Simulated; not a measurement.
`B[O][AlH][CH3]` + `[BH2][AlH][OH]` → `B[O][AlH][BH2]` + `[CH3][AlH][OH]`  (ligand exchange at a B–O bond)

Program: an electronic-structure code. Geometries: PBE0-D4/def2-TZVP. ΔE: electronic, gas phase. CBS: MP2 limit from def2 TZ/QZ plus the TZ coupled-cluster correction, frozen cores. Functionals use def2-TZVPP. One conformer a species, not always the lowest.

`B[O][AlH][CH3]`:

```xyz
10

B     0.963   -0.103   -2.216
O     0.713   -0.248   -0.917
Al    0.396   -0.434    0.732
C    -1.174    0.416    1.489
H     0.511   -0.897   -3.003
H     1.637    0.821   -2.595
H     1.437   -1.310    1.535
H    -1.737    0.988    0.748
H    -0.897    1.096    2.302
H    -1.849   -0.328    1.925
```

`[BH2][AlH][OH]`:

```xyz
7

B     1.302    0.611    0.530
Al   -0.286   -0.498   -0.335
O    -1.852    0.143   -0.142
H     1.686    0.426    1.651
H     1.901    1.460   -0.069
H    -0.118   -1.865   -1.139
H    -2.634   -0.278   -0.495
```

`B[O][AlH][BH2]`:

Cartesian coordinates in Å:
```
B -1.956 -1.081 -0.155
O -0.846 -0.500 0.295
Al 0.570 0.242 0.852
B 1.854 1.093 -0.606
H -2.964 -0.430 -0.273
H -1.942 -2.251 -0.443
H 0.788 0.220 2.423
H 1.753 2.231 -0.970
H 2.742 0.476 -1.124
```

`[CH3][AlH][OH]`:

```xyz
8

C     0.448    0.285   -1.151
Al   -0.527   -0.213    0.452
O     0.310   -0.160    1.931
H     0.517   -0.558   -1.846
H     1.464    0.617   -0.923
H    -0.061    1.090   -1.690
H    -2.049   -0.668    0.465
H    -0.101   -0.393    2.762
```

Question: Is it downhill or uphill in electronic energy at CCSD(T)/CBS, and by how much? (An estimate is asked.)

Answer: the program gave: Nearly level: ΔE = +0.01 eV.

Question: What do these levels give: PBE0-D4, CAM-B3LYP-D4, MP2/def2-TZVPP, CCSD/def2-TZVPP, HF/def2-QZVPP, HF/CBS(def2)? (Estimate.)

Answer: The calculation gave: PBE0-D4 0.00, CAM-B3LYP-D4 0.00, MP2/def2-TZVPP 0.00, CCSD/def2-TZVPP 0.00, HF/def2-QZVPP 0.01, HF/CBS(def2) 0.01 eV.

Largest T1 diagnostic among the species: 0.014.

Leaving LDA and LC-ωPBE aside and taking each functional with its dispersion term where it has one, the values, not all of them listed here, spread over 0.01 eV, from PBE-D4 to BHLYP-D4.

Wall-clock times of runs on species here (7 to 10 atoms): PBE-D4/def2-TZVPP single point (4 runs), 1.6 to 3.1 s each; PBE0-D4/def2-TZVPP single point (4 runs), 1.8 to 3.4 s each; CAM-B3LYP-D4/def2-TZVPP single point (4 runs), 2.1 to 3.9 s each; B3LYP-D4/def2-TZVPP single point (4 runs), 2.4 to 5.5 s each; PBE0-D4/def2-TZVP relaxation (4 runs), 9 s to 1.7 min each; PBE0-D4/def2-TZVP vibrational analysis (4 runs), 46 s to 2.2 min each. They ran on 2 threads of Arm Neoverse V1 or Arm Neoverse V2 (where recorded). Some hosts were shared, so the times are rough. The program was a development build.
